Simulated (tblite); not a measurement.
All values are computed: GFN2-xTB (tblite) harmonic vibrations without scaling, gas phase. This tight-binding method is rough: wavenumbers can miss measured ones by several per cent, in bad cases by 10 to 20. Modes of hydrogen on silicon can be 10 to 20 % off. One conformer each. Open shells enter through the occupations alone, without spin polarisation, and single modes of such species can be off by tens of per cent. Thermal functions are those of the rigid rotor and harmonic oscillator, without mixing of conformers.

Task: Order these by their zero-point energy, highest first (kcal/mol).
A. `C(=C1CC1)[C@H]1CO[SiH2]1`
B. `CC[Si@H](C)/C=C(\C#N)OC`
C. `N#CC[C@H]1C[SiH2]CCCO1`
D. `COCCC(=O)O[SiH2]F`
E. `F[C@@]1(Cl)[CH][C@H]1CCl` [radical]
F. `CO[Si](O)(/C=C/F)OC`

Result: C (116.2), B (114.2), A (88.0), F (81.9), D (80.8), E (41.9).

```json
{"SMILES": "N#CC[C@H]1C[SiH2]CCCO1", "atoms": "23", "mass (u)": "155.08", "symmetry number": "1", "modes under 300 cm⁻¹": "8", "ZPE (kcal/mol)": "116.2", "S translation (cal/(mol K))": "41.1", "S rotation": "30.3", "S vibration": "31.6", "S spin": "0.0", "S": "102.9", "Cp": "44.4"}
{"SMILES": "CC[Si@H](C)/C=C(\\C#N)OC", "atoms": "23", "mass (u)": "155.08", "symmetry number": "1", "modes under 300 cm⁻¹": "13", "ZPE (kcal/mol)": "114.2", "S translation (cal/(mol K))": "41.1", "S rotation": "30.5", "S vibration": "48.6", "S spin": "0.0", "S": "120.2", "Cp": "50.3"}
{"SMILES": "C(=C1CC1)[C@H]1CO[SiH2]1", "atoms": "18", "mass (u)": "126.05", "symmetry number": "1", "modes under 300 cm⁻¹": "5", "ZPE (kcal/mol)": "88.0", "S translation (cal/(mol K))": "40.4", "S rotation": "29.1", "S vibration": "24.0", "S spin": "0.0", "S": "93.5", "Cp": "35.5"}
{"SMILES": "CO[Si](O)(/C=C/F)OC", "atoms": "18", "mass (u)": "152.03", "symmetry number": "1", "modes under 300 cm⁻¹": "13", "ZPE (kcal/mol)": "81.9", "S translation (cal/(mol K))": "41.0", "S rotation": "30.1", "S vibration": "45.7", "S spin": "0.0", "S": "116.9", "Cp": "44.1"}
{"SMILES": "COCCC(=O)O[SiH2]F", "atoms": "18", "mass (u)": "152.03", "symmetry number": "1", "modes under 300 cm⁻¹": "10", "ZPE (kcal/mol)": "80.8", "S translation (cal/(mol K))": "41.0", "S rotation": "30.2", "S vibration": "40.5", "S spin": "0.0", "S": "111.6", "Cp": "41.0"}
{"SMILES": "F[C@@]1(Cl)[CH][C@H]1CCl", "atoms": "11", "mass (u)": "140.97", "symmetry number": "1", "modes under 300 cm⁻¹": "5", "ZPE (kcal/mol)": "41.9", "S translation (cal/(mol K))": "40.8", "S rotation": "29.2", "S vibration": "19.5", "S spin": "1.4", "S": "90.8", "Cp": "28.3"}
```

Entropies and Cp are for 298.15 K and 1 bar.

Time and hardware: 6 timed runs behind this (GFN2-xTB harmonic vibrations; inputs of 11 to 23 atoms) took 0.29 to 2.2 s of wall time each (median 1.1 s), on one thread of Arm Neoverse N1 or Arm Neoverse V2. The hosts were shared with other jobs.
